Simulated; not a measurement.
Input (PBE-QIDH/def2-TZVPD):

Input:
```yaml
crystal:
  periodic: [false, false, false]
  atoms:
    - {symbol: Sn, position_ang: [0.00824810, 0.00044421, -0.25871245]}
    - {symbol: F, position_ang: [0.75150045, 1.42315253, 0.74578065]}
    - {symbol: F, position_ang: [-0.79732324, -1.42562035, 0.69151074]}
basis:
  gaussian:
    orbitals: def2-TZVPD
hamiltonian:
  xc: {name: PBE-QIDH}
total_charge: 1
magnetization: {spin_polarized: true, initial_magnetization: 1}
correlation: {electrons: outside_noble_gas}
```

Output:

```
WARN dft: RAYON_NUM_THREADS=1 ignored (pool sized by the plan → 1); use --threads N
Functional definition: PBE-QIDH
integrals: 0.14 GiB planned
1027 factors; integrals over basis functions are off by at most 4.1e-4 eV
mean field: 0.76 GiB planned
mean field evaluation 1: about -11226.5842 eV, gradient 6.6e1 eV
mean field evaluation 2: about -11226.6519 eV, gradient 6.5e1 eV
mean field evaluation 4: about -11239.8484 eV, gradient 4.9e0 eV
mean field evaluation 8: about -11240.0811 eV, gradient 6.9e-1 eV
mean field evaluation 16: about -11240.0885 eV, gradient 1.6e-3 eV
mean field evaluation 32: about -11228.4635 eV, gradient 2.3e1 eV
mean field -11240.08853188 eV, -413.0656347410 hartree, gradient 6.5e-6 eV, S^2 0.768048; 0 other end points of the search recorded, 0 dependent functions left out
11 core orbitals not correlated, not the lowest: weight in the atoms' cores, before any rotation towards them, 0.701 or more for the frozen orbitals, at most 0.295 for the correlated occupied ones
reference -11240.08854504 eV, -413.0656352245 hartree; 9, 8 occupied and 116, 117 virtual orbitals, 1027 factors
second order -17.67662870 eV of doubles, -0.00000000 eV of singles
Total energy: -11245.98075460 eV, -413.2821699322 hartree
```
